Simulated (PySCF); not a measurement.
CH9ClGeSi2

The system: CH9ClGeSi2, a small molecule; neutral, singlet. The structure, one conformer, was relaxed in the gas phase by PBE0-D3(BJ)/def2-SVP. No frequency run checks that it is a minimum.

SMILES: [CH3][Ge]([SiH3])([SiH3])[Cl]

```xyz
14

Ge   -0.334    0.278   -0.068
Si   -0.799   -1.330    1.630
Si    1.779    1.363    0.155
Cl   -1.817    1.864    0.261
C    -0.661   -0.390   -1.874
H    -0.710   -0.676    2.969
H    -2.169   -1.892    1.434
H     0.200   -2.443    1.560
H     2.874    0.395   -0.164
H     1.950    1.849    1.557
H     1.855    2.518   -0.789
H    -0.537    0.426   -2.599
H    -1.688   -0.776   -1.945
H     0.047   -1.198   -2.115
```
(Å; atoms numbered from 1)

Shieldings: GIAO PBE0/pcSseg-1. Shifts are against computed references at the same level: C TMS (σ 184.4 ppm), H TMS (σ 31.27 ppm), Si TMS (σ 352.0 ppm). Core levels by delta-SCF with SCAN, pcX-2 on the ionised atom and pcseg-1 elsewhere, spin-free X2C (2p3/2 is the spin-free 2p value less a third of a first-order spin-orbit splitting); from the vacuum level, for chosen atoms.

**Question.** Give the shieldings and core levels atom by atom.

**Answer.** 
```
      atoms          bonded to  σ (ppm)  δ (ppm)  core level (eV)
        Ge1  1 C + 1 Cl + 2 Si   1301.2        -                -
        Si2         1 Ge + 3 H    444.1    -92.1     2p3/2 106.59
        Si3         1 Ge + 3 H    444.3    -92.3     2p3/2 106.61
        Cl4               1 Ge    997.7        -     2p3/2 204.91
         C5         1 Ge + 3 H    178.3      6.2        1s 290.40
   H6 H7 H8               1 Si    27.48     3.78                -
 H9 H10 H11               1 Si    27.48     3.78                -
H12 H13 H14                1 C    30.41     0.86                -
```

Values are those of this one static structure, with the three H of a rotating XH3 group averaged; atoms that internal rotation interchanges would show their mean in an NMR spectrum.

**Question.** By CAM-B3LYP/def2-SVPD (TDDFT singlets, Tamm-Dancoff triplets, ionisation by delta-SCF), where does absorption start, and what does vertical ionisation take?

**Answer.** The lowest singlet lies at 5.75 eV (f 0.002), the strongest of the first 6 at 6.95 eV (f 0.240), the lowest triplet at 5.20 eV; vertical ionisation takes 9.48 eV.

Shieldings and excitations lack spin-orbit coupling, which matters at and next to atoms heavier than Zn.

Timing: 3 timed runs behind this (inputs of 14 atoms) took 26 to 85 s of wall time each, on one thread of Arm Neoverse V2. Among them: PBE0/pcSseg-1 NMR shielding, 26 s; TDDFT CAM-B3LYP/def2-SVPD, 85 s. The times give a sense of scale, and aren't a controlled comparison. The hosts were shared, so the times are rough.
